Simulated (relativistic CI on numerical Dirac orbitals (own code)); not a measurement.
## Pu⁵⁺: 6s photoemission

Computed with this model: Dirac-Coulomb-Breit CI, separate exchange-only KLI orbitals for each configuration, QED by a radiative potential, multiplet model of photoemission in the sudden approximation, unscaled Slater integrals; configurations [Rn] 5f3 → [Xe] 4f14 5d10 5f3 6s 6p6; 300 K; Lorentzian 2 eV and Gaussian 0.6 eV FWHM. Energies are those of the free ion, without screening or charge transfer. The energies are binding energies and can lie tens of eV above those of solids. Without intra-shell correlation the exchange splitting of an s hole comes out too large, often by half or more. S is read from ⟨S²⟩ = S(S + 1).

free ion: ground-state S = 1.39, centroid 114.33 eV. Peaks (eV, height): 113.4 (100), 116.6 (47).

Strongest unbroadened transitions for free ion:

```csv
Energy (eV),Relative strength
113.13,100.0
113.61,55.9
115.82,13.7
115.88,0.3
116.27,0.4
116.52,21.4
116.74,0.3
116.96,25.4
117.45,6.9
117.80,0.0
118.24,0.0
118.81,0.0
118.96,0.0
119.21,0.2
```
